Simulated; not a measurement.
Two members of one family (Same ligands, another metal), computed with an electronic-structure code in the gas phase; def2 core potentials for Nb, Ta, no spin–orbit coupling. The two geometries come from different levels. Binding counts from free atoms in the multiplicity of their measured ground term, without zero-point energy. Names give formal oxidation states. A dash marks a value that wasn't run or was left out as unsound. The structures are stationary points that may keep the symmetry of their start. Remarks come from the PBE and PBE0 runs and from stability tests at other levels; not every state was tested.

First: Ta(CH2)Cl3 (singlet, charge 0, r2SCAN-D4/def2-SVP geometry).

Cartesian coordinates in Å:
```
Ta 0.4964 -0.2102 0.4857
C -0.8646 0.1941 -0.7924
H -1.8558 0.5843 -0.5055
H -0.6990 0.1320 -1.8815
Cl 1.8883 -1.7180 -0.5359
Cl -0.6048 -0.7590 2.4214
Cl 1.6395 1.7768 0.8082
```

| level | HOMO (eV) | LUMO (eV) | gap (eV) | vertical IE (eV) | vertical triplet (eV) | binding per atom (eV) |
| --- | --- | --- | --- | --- | --- | --- |
| PBE-D4/def2-SVP | -5.79 | -3.58 | 2.21 | – | – | 4.15 |
| PBE-D4/def2-TZVP | -5.81 | -3.63 | 2.18 | 8.60 | 2.13 | 4.14 |
| PBE0-D4/def2-SVP | -6.99 | -2.82 | 4.18 | – | – | 4.00 |
| PBE0-D4/def2-TZVP | -6.96 | -2.81 | 4.14 | 8.72 | 1.88 | 4.01 |
| ωB97M-V/def2-TZVP | -9.09 | -0.66 | 8.43 | – | – | 3.95 |

Metal–donor distances: 1 × C 1.91 Å, 3 × Cl 2.29 to 2.32 Å. Remarks: restricted SCF unstable in HF.

Second: Nb(CH2)Cl3 (singlet, charge 0, PBE-D4/def2-SVP geometry).

Cartesian coordinates in Å:
```
Nb -0.0143 -0.6997 -0.1549
C 0.0806 1.1108 0.4184
H 0.9877 1.7334 0.2787
H -0.7912 1.6429 0.8521
Cl -1.6475 -1.7003 1.0931
Cl 2.1240 -1.5085 -0.1402
Cl -0.7393 -0.5785 -2.3472
```

Q: Estimate how these quantities change from the first to the second (second minus first).

A: 
```json
{"level": "PBE-D4/def2-SVP", "Δ HOMO (eV)": "-0.18", "Δ LUMO (eV)": "-0.46", "Δ gap (eV)": "-0.28", "Δ vertical IE (eV)": "–", "Δ vertical triplet (eV)": "–", "Δ binding per atom (eV)": "-0.10"}
{"level": "PBE-D4/def2-TZVP", "Δ HOMO (eV)": "-0.24", "Δ LUMO (eV)": "-0.51", "Δ gap (eV)": "-0.27", "Δ vertical IE (eV)": "0.20", "Δ vertical triplet (eV)": "-0.29", "Δ binding per atom (eV)": "-0.14"}
{"level": "PBE0-D4/def2-SVP", "Δ HOMO (eV)": "-0.22", "Δ LUMO (eV)": "-0.48", "Δ gap (eV)": "-0.25", "Δ vertical IE (eV)": "–", "Δ vertical triplet (eV)": "–", "Δ binding per atom (eV)": "-0.14"}
{"level": "PBE0-D4/def2-TZVP", "Δ HOMO (eV)": "-0.27", "Δ LUMO (eV)": "-0.53", "Δ gap (eV)": "-0.25", "Δ vertical IE (eV)": "0.25", "Δ vertical triplet (eV)": "-0.35", "Δ binding per atom (eV)": "-0.18"}
{"level": "ωB97M-V/def2-TZVP", "Δ HOMO (eV)": "-0.30", "Δ LUMO (eV)": "-0.53", "Δ gap (eV)": "-0.22", "Δ vertical IE (eV)": "–", "Δ vertical triplet (eV)": "–", "Δ binding per atom (eV)": "-0.13"}
```

Metal–donor distances: 1 × C 1.90 Å, 3 × Cl 2.29 to 2.31 Å. Remarks: restricted SCF unstable in HF.

Wall time of the runs with 7 atoms in the input: PBE-D4/def2-SVP single point (2 runs), 0.75 to 1.4 s each; PBE0-D4/def2-SVP single point (2 runs), 1.2 to 1.9 s each; PBE-D4/def2-TZVP single point (6 runs), 1.4 to 4.6 s each; PBE0-D4/def2-TZVP single point (6 runs), 2.2 to 11 s each; PBE-D4/def2-SVP relaxation, 6.5 s; wB97M-V/def2-TZVP single point (2 runs), 6 to 12 s each; r2SCAN-D4/def2-SVP relaxation, 16 s. They ran on 4 threads of Arm Neoverse V1 or Intel Xeon Platinum 8488C. Launch command: `dft run in.yaml --threads 4 --pin off --events-out ev --progress --plain --max-ram 3916MiB`. The times give a sense of scale, and aren't a controlled comparison. The hosts were shared, so the times are rough. The program was a development build.
